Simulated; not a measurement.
Consider the redistribution: `N[SiH2]O[SiH2]N` + `C[CH2][Al]([OH])[Cl]` → `N[SiH2][Al]([OH])[Cl]` + `CCO[SiH2]N`.

Gas-phase electronic energies from the program, PBE0-D4/def2-TZVP geometries. CCSD(T)/CBS adds triple-zeta CCSD(T) − MP2 to the extrapolated MP2 energy (def2 sets, frozen cores). DFT in def2-TZVPP. B3LYP here is the variant with VWN-RPA as its local correlation; programs differ in this. Each species was taken in one conformer, which may not be the lowest.

```
             level  ΔE (kJ/mol)  difference from CCSD(T)/CBS
         r2SCAN-D4        197.9                         -6.5
           PBE0-D4        185.3                        -19.1
          B3LYP-D4        196.8                         -7.6
            B2PLYP        204.0                         -0.4
             B3LYP        195.7                         -8.7
   CCSD/def2-TZVPP        204.1                         -0.3
     HF/def2-QZVPP        213.6                          9.2
SCS-MP2/def2-QZVPP        214.0                          9.6
      HF/CBS(def2)        213.9                          9.5
    CCSD/CBS(def2)        206.9                          2.5
       CCSD(T)/CBS        204.4                            0
```

Largest T1 diagnostic among the species: 0.012.

From PBE to PBE0 (25 % exact exchange), in def2-TZVPP and without D4, ΔE moves by +10.9 kJ/mol.

CCSD(T)/CBS has its own doubt, a few kJ/mol and more with outer-core shells, so smaller differences from it don't rank the levels.

Wall times of runs on species here (10 to 14 atoms): PBE0-D4/def2-TZVPP single point (4 runs), 3 to 9.5 s each on 2 to 4 threads; CCSD(T)/def2-TZVPP single point (4 runs), 17 s to 6.5 min each on 2 to 4 threads, plus one NVIDIA H100 GPU for one of the runs. They ran on various Arm Neoverse processors (where recorded). Some hosts and some GPUs were shared, so the times are rough. The program was a development build.
